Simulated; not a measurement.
Species: CH7BO, charge 0, singlet. CH7BO (SMILES B.CO).
B3LYP-D3(BJ)/def2-TZVP minimum from the program:
```xyz
10

B     -1.2872    -0.2885    -0.5938
H     -1.7011    -0.7670     0.4355
H     -1.5822     0.8629    -0.7708
H     -1.3699    -1.0029    -1.5579
C      0.7957     0.5117     0.8107
O      0.3677    -0.2128    -0.3630
H      0.3542     0.0717     1.7046
H      0.4315     1.5259     0.6812
H      1.8834     0.5008     0.8569
H      0.7048    -1.1169    -0.3403
```

Quantity: atomisation energy (electronic, to ground-state atoms), in kcal/mol. UHF or UKS for unpaired electrons; spin-orbit terms are left out. CBS(X,Y): correlation extrapolated as X^-3, Hartree-Fock from the larger set. A bracket is a step between two methods taken in the basis named. The functionals are non-relativistic, so their misses hold any scalar relativity. Double hybrids freeze cores in their MP2 part. 'core' is core correlation in cc-pwCVTZ, 'X2C' scalar relativity in cc-pVTZ-DK, both at CCSD(T). For partners of very few electrons the exact lower level stands in for a higher one.

CCSD(T)/CBS(cc-pVTZ,cc-pVQZ) + [CCSDT(Q) - CCSD(T)]/cc-pVDZ + core + X2C gives 815.6 kcal/mol.

### Question
What does PBE/def2-TZVPD give here, and how do the other levels compare?

### Answer
PBE gives 818.0 kcal/mol, 2.4 kcal/mol above it. Differences of the others: r2SCAN/def2-TZVPD -2.1; B3LYP/def2-TZVPD -4.5; PBE0/def2-TZVPD -7.6; B2PLYP/def2-TZVPD -11.7; CCSD(T)/CBS(cc-pVTZ,cc-pVQZ) + core + X2C -0.4 kcal/mol. Nearer than PBE: r2SCAN/def2-TZVPD, CCSD(T)/CBS(cc-pVTZ,cc-pVQZ) + core + X2C.
